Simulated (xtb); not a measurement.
xtb input (GFN2-xTB):

```bash
xtb mol.xyz --gfn 2 --ohess tight --chrg -1 --uhf 1
```
mol.xyz:
```
2

K     -0.76523492    -0.71284930    -0.72487746
Cl     0.82353744     0.73569058     0.77197278
```

Output:

```
-----------------------------------------------------------
     |                   =====================                   |
     |                           x T B                           |
     |                   =====================                   |
     |                         S. Grimme                         |
     |          Mulliken Center for Theoretical Chemistry        |
     |                    University of Bonn                     |
      -----------------------------------------------------------

   xtb is free software: you can redistribute it and/or modify it under
   the terms of the GNU Lesser General Public License as published by
   the Free Software Foundation, either version 3 of the License, or
   (at your option) any later version.

   xtb is distributed in the hope that it will be useful,
   but WITHOUT ANY WARRANTY; without even the implied warranty of
   MERCHANTABILITY or FITNESS FOR A PARTICULAR PURPOSE.  See the
   GNU Lesser General Public License for more details.

   Cite this work as:
   * C. Bannwarth, E. Caldeweyher, S. Ehlert, A. Hansen, P. Pracht,
     J. Seibert, S. Spicher, S. Grimme, WIREs Comput. Mol. Sci., 2020, 11,
     e01493. DOI: 10.1002/wcms.1493

   for GFN2-xTB:
   * C. Bannwarth, S. Ehlert and S. Grimme., J. Chem. Theory Comput., 2019,
     15, 1652-1671. DOI: 10.1021/acs.jctc.8b01176
   for GFN1-xTB:
   * S. Grimme, C. Bannwarth, P. Shushkov, J. Chem. Theory Comput., 2017,
     13, 1989-2009. DOI: 10.1021/acs.jctc.7b00118
   for GFN0-xTB:
   * P. Pracht, E. Caldeweyher, S. Ehlert, S. Grimme, ChemRxiv, 2019, preprint.
     DOI: 10.26434/chemrxiv.8326202.v1
   for GFN-FF:
   * S. Spicher and S. Grimme, Angew. Chem. Int. Ed., 2020, 59, 15665-15673.
     DOI: 10.1002/anie.202004239

   for ALPB and GBSA implicit solvation:
   * S. Ehlert, M. Stahn, S. Spicher, S. Grimme, J. Chem. Theory Comput.,
     2021, 17, 4250-4261. DOI: 10.1021/acs.jctc.1c00471

   for ddCOSMO and CPCM-X implicit solvation:
   * M. Stahn, S. Ehlert, S. Grimme, J. Phys. Chem. A,
     2023, XX, XXXX-XXXX. DOI: 10.1021/acs.jpca.3c04382

   for DFT-D4:
   * E. Caldeweyher, C. Bannwarth and S. Grimme, J. Chem. Phys., 2017,
     147, 034112. DOI: 10.1063/1.4993215
   * E. Caldeweyher, S. Ehlert, A. Hansen, H. Neugebauer, S. Spicher,
     C. Bannwarth and S. Grimme, J. Chem. Phys., 2019, 150, 154122.
     DOI: 10.1063/1.5090222
   * E. Caldeweyher, J.-M. Mewes, S. Ehlert and S. Grimme, Phys. Chem. Chem. Phys.
     2020, 22, 8499-8512. DOI: 10.1039/D0CP00502A

   for sTDA-xTB:
   * S. Grimme and C. Bannwarth, J. Chem. Phys., 2016, 145, 054103.
     DOI: 10.1063/1.4959605

   in the mass-spec context:
   * V. Asgeirsson, C. Bauer and S. Grimme, Chem. Sci., 2017, 8, 4879.
[...]

Wiberg/Mayer (AO) data.
largest (>0.10) Wiberg bond orders for each atom

 ---------------------------------------------------------------------------
     #   Z sym  total        # sym  WBO       # sym  WBO       # sym  WBO
 ---------------------------------------------------------------------------
     1  19 K    0.049
     2  17 Cl   0.049
 ---------------------------------------------------------------------------

molecular dipole:
                 x           y           z       tot (Debye)
 q only:       -2.139      -1.922      -2.008
   full:       -1.270      -1.129      -1.189       5.273
molecular quadrupole (traceless):
                xx          xy          yy          xz          yz          zz
 q only:       -0.779      -6.800       0.663      -7.098      -6.385       0.115
  q+dip:       -1.191     -11.130       0.977     -11.543     -10.473       0.214
   full:       -1.252     -11.719       1.026     -12.152     -11.028       0.226

           -------------------------------------------------
          |                Geometry Summary                 |
           -------------------------------------------------
Molecule has the following symmetry elements: (Cinf) (sigma)
It seems to be the Cinfv point group

      molecular mass/u    :       74.5512385
   center of mass at/Å    :       -0.0275777      -0.0403008      -0.0298987
  moments of inertia/u·Å² :        0.0000000E+00   0.2721704E+03   0.2721704E+03
rotational constants/cm⁻¹ :             Infinity   0.6193778E-01   0.6193778E-01

           -------------------------------------------------
          |               Frequency Printout                |
           -------------------------------------------------
 vibrational frequencies (cm⁻¹)
eigval :        0.00     0.00     0.00     0.00     0.00    72.49
 reduced masses (amu)
   1: 37.19   2: 37.19   3: 37.36   4: 37.36   5: 37.36   6: 37.19
 IR intensities (km·mol⁻¹)
   1:  4.76   2:  4.76   3: 13.08   4: 13.08   5: 13.08   6: 32.31
 Raman intensities (Ä⁴*amu⁻¹)
   1:  0.00   2:  0.00   3:  0.00   4:  0.00   5:  0.00   6:  0.00
 output can be read by thermo (or use thermo option).
 writing <g98.out> molden fake output.
 recommended (thermochemical) frequency scaling factor: 1.0
           -------------------------------------------------
          |             Thermodynamic Functions             |
           -------------------------------------------------

cin symmetry found (for desy threshold:  0.10E+00) used in thermo

          ...................................................
          :                      SETUP                      :
          :.................................................:
          :  # frequencies                           1      :
          :  # imaginary freq.                       0      :
          :  linear?                              true      :
          :  only rotor calc.                    false      :
          :  symmetry                              cin      :
          :  rotational number                       1      :
          :  scaling factor                  1.0000000      :
          :  rotor cutoff                   50.0000000 cm⁻¹ :
          :  imag. cutoff                  -20.0000000 cm⁻¹ :
          :.................................................:

    mode    ω/cm⁻¹     T·S(HO)/kcal·mol⁻¹    T·S(FR)/kcal·mol⁻¹   T·S(vib)
   ------------------------------------------------------------------------
       1     72.49    -1.21781 ( 81.54%)    -0.94614 ( 18.46%)    -1.16767
   ------------------------------------------------------------------------

   temp. (K)  partition function   enthalpy   heat capacity  entropy
                                   cal/mol     cal/K/mol   cal/K/mol   J/K/mol
 298.15  VIB   3.39                  494.898      1.787      3.916
         ROT  0.335E+04              592.502      1.987     18.115
         INT  0.113E+05             1087.399      3.775     22.031
         TR   0.623E+27             1481.254      4.968     38.825
         TOT                        2568.6532     8.7429    60.8562   254.6223

       T/K    H(0)-H(T)+PV         H(T)/Eh          T*S/Eh         G(T)/Eh
   ------------------------------------------------------------------------
    298.15    0.409341E-02    0.425856E-02    0.289147E-01   -0.246562E-01
   ------------------------------------------------------------------------

         :::::::::::::::::::::::::::::::::::::::::::::::::::::
         ::                  THERMODYNAMIC                  ::
         :::::::::::::::::::::::::::::::::::::::::::::::::::::
         :: total free energy          -4.986514745936 Eh   ::
         ::.................................................::
         :: total energy               -4.961858561928 Eh   ::
         :: zero point energy           0.000165146120 Eh   ::
         :: G(RRHO) w/o ZPVE           -0.024821330128 Eh   ::
         :: G(RRHO) contrib.           -0.024656184008 Eh   ::
         :::::::::::::::::::::::::::::::::::::::::::::::::::::

optimized geometry written to: xtbopt.xyz

           -------------------------------------------------
          | TOTAL ENERGY               -4.961858561928 Eh   |
          | TOTAL ENTHALPY             -4.957600006429 Eh   |
          | TOTAL FREE ENERGY          -4.986514745936 Eh   |
Note: The following floating-point exceptions are signalling: IEEE_DIVIDE_BY_ZERO IEEE_UNDERFLOW_FLAG IEEE_DENORMAL
normal termination of xtb
          | GRADIENT NORM               0.000003787748 Eh/α |
          | HOMO-LUMO GAP               3.038374883731 eV   |
           -------------------------------------------------

------------------------------------------------------------------------
------------------------------------------------------------------------
 total:
 SCF:
 ANC optimizer:
 analytical hessian:
```
